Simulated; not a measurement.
Species: In15P15H36 rod of 6 cages, charge 0, multiplicity 1, gas phase. Level: PBE-D3(BJ)/def2-SVP. def2 core potentials replace the inner electrons of In. 1 Ha = 27.2114 eV.

```tsv
state (all at the geometry of the parent)	total energy (Ha)
parent, N electrons	-7990.58925
N − 1 electrons	-7990.35770
N + 1 electrons	-7990.65892
```

The Kohn–Sham HOMO–LUMO gap of the parent is 1.61 eV, and the atom farthest from the centroid lies 9.8 Å from it.

### Question
Work out the vertical ionisation energy, the vertical electron affinity and the fundamental gap. Read what the fundamental gap exceeds the Kohn–Sham gap by as a charging energy e²/C, and give C and the radius of a conducting sphere of that capacitance.

### Answer
IE = E(N − 1) − E(N) = 0.23155 Ha = 6.30 eV. EA = E(N) − E(N + 1) = 0.06967 Ha = 1.90 eV. Both are measured against an electron at rest far away. Fundamental gap IE − EA = 4.40 eV. The basis has no diffuse functions, which puts the anion too high, so the affinity is too small and the gap too large. Charging energy U = 4.40 − 1.61 = 2.79 eV. C = e²/U = 0.1602 aF·eV / 2.79 eV = 0.057 aF. A sphere has C = 4πε₀R, so R = 14.40 eV·Å / U = 5.2 Å, against 9.8 Å to the farthest nucleus. The reading is a model: it holds as far as a semilocal functional adds the electron as a classical charge, and a dielectric around the species lowers U.
